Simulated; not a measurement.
Reactions of ClGeH$_{3}$S$_{3}$ (`[SH][Ge]([SH])([SH])[Cl]`).

Isolated molecules relaxed with PBE0-D4/def2-TZVP; ΔE leaves out vibrations. CCSD(T)/CBS adds triple-zeta CCSD(T) − MP2 to the extrapolated MP2 energy (def2 sets, frozen cores). This one scheme is used for every species, atoms too. No spin–orbit coupling; open shells (•) take unrestricted orbitals. Spin–orbit coupling would lower the free atoms: a little for Cl, S; clearly for Ge. Bonds to Ge are less sure, by a few kJ/mol each and by 10 to 20 or more in all where they break to atoms, as the def2 sets lack core-valence functions. Scalar relativity is left out up to krypton. Each species was taken in one conformer, which may not be the lowest. Close contacts that the SMILES don't draw, and that count in the energies: S···B 2.15 Å in `BCC(F)S`.

**Question.** Order these by ΔE at CCSD(T)/CBS, lowest first. (Estimate.)
A. `[SH][Ge]([SH])([SH])[Cl]` + H₂ → `[SH][GeH]([SH])[SH]` + HCl
B. `[SH][Ge]([SH])([SH])[Cl]` + HCl → `[SH][Ge]([SH])([Cl])[Cl]` + H₂S
C. `[SH][Ge]([SH])([SH])[Cl]` + `BCC(F)Cl` → `[SH][Ge]([SH])([Cl])[Cl]` + `BCC(F)S`
D. `[SH][Ge]([SH])([SH])[Cl]` → `[SH][Ge][Cl]` + `SS`
E. `[SH][Ge]([SH])([SH])[Cl]` → Cl• + `[SH][Ge]([SH])[SH]`•
F. `[SH][Ge]([SH])([SH])[Cl]` → Cl• + Ge• + 3 H• + 3 S•
G. `[SH][Ge]([SH])([SH])[Cl]` + H–F → `[F][Ge]([SH])([SH])[SH]` + HCl

**Answer.** C (-30.8 kJ/mol), B (-17.3 kJ/mol), G (+14.0 kJ/mol), A (+56.7 kJ/mol), D (+191.4 kJ/mol), E (+398.4 kJ/mol), F (+2312.8 kJ/mol).

Largest T1 diagnostic: 0.015, for `[SH][Ge]([SH])[SH]`•.

Wall times of runs on species here (2 to 11 atoms): PBE0-D4/def2-TZVP vibrational analysis (10 runs), 0.15 s to 6.2 min each on 2 to 4 threads; PBE0-D4/def2-TZVP relaxation (13 runs), 0.15 s to 2.9 min each on 2 to 4 threads, plus one NVIDIA H100 GPU for one of the runs. They ran on various AMD EPYC, Arm Neoverse and Intel Xeon processors (where recorded). Some hosts and some GPUs were shared with other jobs. The program was a development build.
